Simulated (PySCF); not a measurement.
All values below come from PySCF with PBE0-D3(BJ)/def2-TZVP.

```python
import json, numpy as np
from pyscf import gto, dft
from fastk import lowrank_exchange
atoms = """
C     -0.722344     0.397907    -1.372813
Si     0.182446    -0.808599    -0.607408
O      0.663991    -0.817189     0.945557
C      0.368159     0.221007     1.860303
H     -0.979840     0.282800    -2.419603
H     -1.076206     1.301134    -0.892094
H      0.676534    -2.044844    -1.233920
H     -0.712334     0.336499     1.987100
H      0.812840    -0.042245     2.820073
H      0.786765     1.173535     1.522126
"""
def scf(charge, spin, dm0=None):
    mol = gto.M(atom=atoms, basis='def2-tzvp', ecp={}, charge=charge, spin=spin, verbose=4, max_memory=5040)
    mf = dft.KS(mol, xc='pbe0').density_fit(auxbasis="def2-universal-jkfit")
    mf.disp = 'd3bj'
    mf.grids.level = 3
    mf.conv_tol = 1e-8
    mf.max_cycle = 60
    mf.kernel(dm0)
    if not mf.converged:
        mf = mf.newton().run(mf.mo_coeff, mf.mo_occ).undo_soscf()
    return mf
mf = scf(0, 0)
lowrank_exchange(mf)  # same exchange matrices as the stock routine, built faster for response steps
e, occ = np.ravel(mf.mo_energy), np.ravel(mf.mo_occ)
ev = 27.211386245988
occupied, empty = np.sort(e[occ > 0]) * ev, np.sort(e[occ == 0]) * ev
print("highest occupied levels (eV):", np.round(occupied[-6:], 3))
print("lowest empty levels (eV):", np.round(empty[:6], 3))
res = dict(converged=bool(mf.converged), energy=mf.e_tot, dispersion=float(mf.get_dispersion()) if mf.do_disp() else 0.0, nlc=bool(mf.do_nlc()), nao=mf.mol.nao, cycles=mf.cycles,
           occupied=occupied[-8:].tolist(), empty=empty[:8].tolist(), dipole=mf.dip_moment().tolist(), s2=float(mf.spin_square()[0]),
           mulliken=mf.mulliken_pop(verbose=3)[1].tolist(), meta_lowdin=mf.mulliken_meta(verbose=3)[1].tolist())
mf.grids = dft.gen_grid.Grids(mf.mol).set(level=1).build()  # coarser grid for the response steps
for singlet, n in ((True, 6), (False, 3)):
    td = mf.TDA(); td.singlet = singlet; td.nstates = n; td.conv_tol = 1e-4; td.kernel(); td.analyze(verbose=3)
    res["singlets" if singlet else "triplets"] = dict(e=(td.e * ev).tolist(), converged=np.ravel(td.converged).tolist(), f=td.oscillator_strength().tolist() if singlet else None)
json.dump(res, open("result.json", "w"))
```

Output (fastk is a local helper that only speeds up exchange builds; the second block of atomic charges is the meta-Löwdin one):

```
nuclear repulsion = 163.263686012707
number of shells = 70
number of NR pGTOs = 249
number of NR cGTOs = 166
basis = def2-tzvp
ecp = {}

******** <class 'pyscf.df.df_jk.DFRKS'> ********
method = DFRKS
initial guess = minao
damping factor = 0
level_shift factor = 0
DIIS = <class 'pyscf.scf.diis.CDIIS'>
diis_start_cycle = 1
diis_space = 8
diis_damp = 0
SCF conv_tol = 1e-08
SCF conv_tol_grad = None
SCF max_cycles = 60
direct_scf = False
XC library pyscf.dft.libxc version 7.1.2
    S. Lehtola, C. Steigemann, M. J. T. Oliveira, and M. A. L. Marques,  SoftwareX 7, 1–5 (2018)
XC functionals = pbe0
    C. Adamo and V. Barone,  J. Chem. Phys. 110, 6158 (1999)
    M. Ernzerhof and G. E. Scuseria,  J. Chem. Phys. 110, 5029 (1999)
radial grids:
    Treutler-Ahlrichs [JCP 102, 346 (1995); DOI:10.1063/1.469408] (M4) radial grids

becke partition: Becke, JCP 88, 2547 (1988); DOI:10.1063/1.454033
grids dens level: 3
symmetrized grids: False
small_rho_cutoff = 0
Initial guess from minao.
tot grids = 120352
******** <class 'pyscf.df.df.DF'> ********
auxbasis = def2-universal-jkfit
Calc dispersion correction with DFTD3.
Parameters: xc=pbe0, version=d3bj, atm=False
init E= -444.519063525357
  HOMO = -0.271457277761805  LUMO = -0.0668652347215472  gap/eV = 5.56723
cycle= 1 E= -444.169123803912  delta_E= 0.35  |g|= 0.741  |ddm|= 2.29
  HOMO = -0.142783419891586  LUMO = 0.0289097978537433  gap/eV = 4.67201
cycle= 2 E= -444.001700525652  delta_E= 0.167  |g|= 1.12  |ddm|= 1.23
  HOMO = -0.223640595247986  LUMO = -0.0085489084133317  gap/eV = 5.85294
cycle= 3 E= -444.285239078123  delta_E= -0.284  |g|= 0.0513  |ddm|= 0.816
  HOMO = -0.226329875067059  LUMO = -0.0123546354395957  gap/eV = 5.82256
cycle= 4 E= -444.285891968555  delta_E= -0.000653  |g|= 0.0187  |ddm|= 0.0584
  HOMO = -0.225923688040034  LUMO = -0.0100923625759139  gap/eV = 5.87307
cycle= 5 E= -444.285973166714  delta_E= -8.12e-05  |g|= 0.0108  |ddm|= 0.0244
  HOMO = -0.225332591868941  LUMO = -0.0100165806032031  gap/eV = 5.85905
cycle= 6 E= -444.285998278262  delta_E= -2.51e-05  |g|= 0.00306  |ddm|= 0.00867
  HOMO = -0.225759750093921  LUMO = -0.0102174449593767  gap/eV = 5.86520
cycle= 7 E= -444.286000693953  delta_E= -2.42e-06  |g|= 0.000384  |ddm|= 0.00205
  HOMO = -0.225726967153896  LUMO = -0.0101851278050048  gap/eV = 5.86519
cycle= 8 E= -444.286000730564  delta_E= -3.66e-08  |g|= 9.44e-05  |ddm|= 0.00043
  HOMO = -0.225734299924426  LUMO = -0.0101904282334753  gap/eV = 5.86525
cycle= 9 E= -444.286000732984  delta_E= -2.42e-09  |g|= 2.46e-05  |ddm|= 7.99e-05
  HOMO = -0.225736312253936  LUMO = -0.0101900729266668  gap/eV = 5.86531
Extra cycle  E= -444.286000732832  delta_E= 1.52e-10  |g|= 3.44e-05  |ddm|= 4.44e-05
converged SCF energy = -444.286000732832
highest occupied levels (eV): [-12.268 -11.219 -10.181  -9.271  -9.252  -6.143]
lowest empty levels (eV): [-0.277  0.508  1.294  1.629  2.551  3.201]
Calc dispersion correction with DFTD3.
Parameters: xc=pbe0, version=d3bj, atm=False
Dipole moment(X, Y, Z, Debye):  0.27650,  0.17587,  1.22010
 ** Mulliken atomic charges  **
charge of    0C =     -0.54984
charge of    1Si =      0.40630
charge of    2O =     -0.33472
charge of    3C =     -0.21619
charge of    4H =      0.14792
charge of    5H =      0.14313
charge of    6H =      0.00422
charge of    7H =      0.12969
charge of    8H =      0.13983
charge of    9H =      0.12965
 ** Mulliken atomic charges  **
charge of    0C =     -0.72100
charge of    1Si =      0.85624
charge of    2O =     -0.59373
charge of    3C =     -0.12466
charge of    4H =      0.15164
charge of    5H =      0.14214
charge of    6H =     -0.07237
charge of    7H =      0.11531
charge of    8H =      0.13116
charge of    9H =      0.11526
tot grids = 36784

******** <class 'pyscf.tdscf.rks.TDA'> for <class 'pyscf.df.df_jk.DFRKS'> ********
nstates = 6 singlet
deg_eia_thresh = 1.000e-03
wfnsym = None
conv_tol = 0.0001
eigh lindep = 1e-12
eigh level_shift = 0
eigh max_cycle = 100

Excitation energies (eV)
[5.3070014  5.73729684 6.01505925 6.59835421 7.28978482 7.35532137]

** Singlet excitation energies and oscillator strengths **
Excited State   1:      5.30700 eV    233.62 nm  f=0.0457
Excited State   2:      5.73730 eV    216.10 nm  f=0.2672
Excited State   3:      6.01506 eV    206.12 nm  f=0.0460
Excited State   4:      6.59835 eV    187.90 nm  f=0.0015
Excited State   5:      7.28978 eV    170.08 nm  f=0.0038
Excited State   6:      7.35532 eV    168.56 nm  f=0.0002

******** <class 'pyscf.tdscf.rks.TDA'> for <class 'pyscf.df.df_jk.DFRKS'> ********
nstates = 3 triplet
deg_eia_thresh = 1.000e-03
wfnsym = None
conv_tol = 0.0001
eigh lindep = 1e-12
eigh level_shift = 0
eigh max_cycle = 100

Excitation energies (eV)
[3.21962758 4.58075853 5.5317715 ]

** Triplet excitation energies and oscillator strengths **
Excited State   1:      3.21963 eV    385.09 nm  f=0.0000
Excited State   2:      4.58076 eV    270.66 nm  f=0.0000
Excited State   3:      5.53177 eV    224.13 nm  f=0.0000
```

Cost: roughly 120 core-seconds.
